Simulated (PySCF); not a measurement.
All values below come from PySCF 2.14.0 with PBE-D3(BJ)/def2-TZVP // PBE-D3(BJ)/def2-SVP. All species are isolated molecules in the gas phase. One relaxed conformer stands for a flexible species; it need not be the lowest. 

Reference species: [Zr(OH)4(O(CH3)2)] (neutral, multiplicity 1).

```json
{
  "HOMO": "-6.38 eV"
}
```

Changed species: [Zr(OH)4(pyridine)] (adduct with pyridine; the reference has adduct with O(CH3)2).

Q: Give the shifts of the HOMO.

A: the HOMO rises by 0.18 eV, to -6.20 eV.
